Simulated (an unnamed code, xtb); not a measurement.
Two structures of CH4GeSn

Structure a: a singlet given by its coordinates. Structure b: a singlet given by its coordinates. Both are isolated molecules in the gas phase, relaxed with PBE-D3(BJ)/def2-SVP.

a (Å):

```xyz
7

C    -1.0477   -1.0352   -0.5419
Ge   -1.9443   -0.2711   -2.1989
Sn   -2.8293   -2.3568   -0.5948
H    -0.0780   -1.5351   -0.7243
H    -0.9925   -0.3440    0.3198
H    -3.4829   -0.5149   -1.3736
H    -2.4013   -1.9236   -2.6086
```

Close contacts (Å): C1–Ge2 2.03, C1–Sn3 2.22, Ge2–Sn3 2.78, C1–H4 1.11, C1–H5 1.11, Ge2–H6 1.76, Ge2–H7 1.76, Sn3–H6 2.10, Sn3–H7 2.10.

b (Å):

```yaml
atoms:
  - { symbol: C, position_ang: [1.1937, 0.0904, 0.7706] }
  - { symbol: Ge, position_ang: [0.2285, 0.1541, -0.9682] }
  - { symbol: Sn, position_ang: [-1.1881, -0.4535, -2.8620] }
  - { symbol: H, position_ang: [1.8953, -0.7656, 0.7803] }
  - { symbol: H, position_ang: [-0.6308, -1.3448, -1.0701] }
  - { symbol: H, position_ang: [0.4674, -0.0036, 1.6006] }
  - { symbol: H, position_ang: [1.7621, 1.0337, 0.8839] }
```

Close contacts (Å): C1–Ge2 1.99, Ge2–Sn3 2.44, C1–H4 1.11, C1–H6 1.11, C1–H7 1.11, Ge2–H5 1.73, Sn3–H5 2.08.

Energies in hartree; the thermal terms are from PBE-D3(BJ)/def2-SVP harmonic frequencies (ideal gas, rigid rotor, one conformer each, 298.15 K, 1 atm) and include the zero-point energy:

```
                                a            b
E, CCSD(T)/def2-TZVP  −2329.654410  −2329.662019
   zero-point energy      0.037463      0.040823
        H(298 K) − E      0.043125      0.047818
        G(298 K) − E      0.007574      0.008975
```

**Question.** Work out ΔE, ΔE₀, ΔH and ΔG for a → b in kJ/mol (1 Eh = 2625.50 kJ/mol) and the equilibrium ratio [b]/[a].

**Answer.** 1. ΔE = −2329.662019 − (−2329.654410) = −0.007609 Eh = −19.98 kJ/mol.
2. ΔE₀ = ΔE + ΔZPE = −0.007609 + (+0.003360) Eh = −11.16 kJ/mol.
3. ΔH = ΔE + (+0.004693) Eh = −7.66 kJ/mol.
4. ΔG = ΔE + (+0.001401) Eh = −16.30 kJ/mol, so ΔS = (ΔH − ΔG)/T = +29.0 J/(mol K).
5. kT = 0.9442 mEh, so K = [b]/[a] = exp(−ΔG/kT) = exp(+6.57) ≈ 720.

Structure b is favoured at this temperature. An error of 4 kJ/mol in ΔG would change K by a factor of 5. Mirror images and further conformers aren't counted.

Other levels gave ΔE = −10.0 (PBE-D3(BJ)/def2-SVP); −15.2 (HF/def2-TZVP); −23.1 (MP2/def2-TZVP) kJ/mol. The correlated steps freeze 14 core orbitals; the filled d shell of Ge and Sn is correlated, in a basis made for valence electrons. Atoms past krypton carry core potentials in the def2 sets, without spin–orbit terms. Programs: unnamed code.
